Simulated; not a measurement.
A geometry optimisation was started from the structure below. Ge4, start arrangement: planar ring.

```xyz
4

Ge     1.7024     0.0000     0.0000
Ge     0.0000     1.7024     0.0000
Ge    -1.7024     0.0000     0.0000
Ge     0.0000    -1.7024     0.0000
```
Charge 0, spin multiplicity 1.

**Question.** What does the optimisation end at, by PBE-D3(BJ)/def2-TZVP, restricted?

**Answer.** After 10 energy evaluations the energy has fallen by 44.8 kcal/mol and the atoms rearrange to a network that is planar, 5 bonds (2 Ge with 2 neighbours, 2 Ge with 3 neighbours). Against the start: Newly counted as bonds: Ge2–Ge4 (3.40 → 2.60 Å). The end point (D2h): minimum.

Final geometry:
Bond lengths (Å): Ge1–Ge2 2.472, Ge1–Ge4 2.472, Ge2–Ge3 2.472, Ge2–Ge4 2.602, Ge3–Ge4 2.472; angles (°): Ge2–Ge1–Ge4 63.5, Ge1–Ge2–Ge3 116.5, Ge1–Ge2–Ge4 58.2, Ge3–Ge2–Ge4 58.2, Ge2–Ge3–Ge4 63.5, Ge1–Ge4–Ge2 58.2, Ge1–Ge4–Ge3 116.5, Ge2–Ge4–Ge3 58.2.

The multiplicity was held at 1; other spin states were not compared, and one may lie lower. Bonds are judged by distance (1.2 times the sum of covalent radii, 1.32 for bridging hydrogen, 1.5 where pieces are held stiffly; atoms across a flat four-ring of two O, N, S or halogen bridges, and doubly bridged s-block atoms, are not joined).
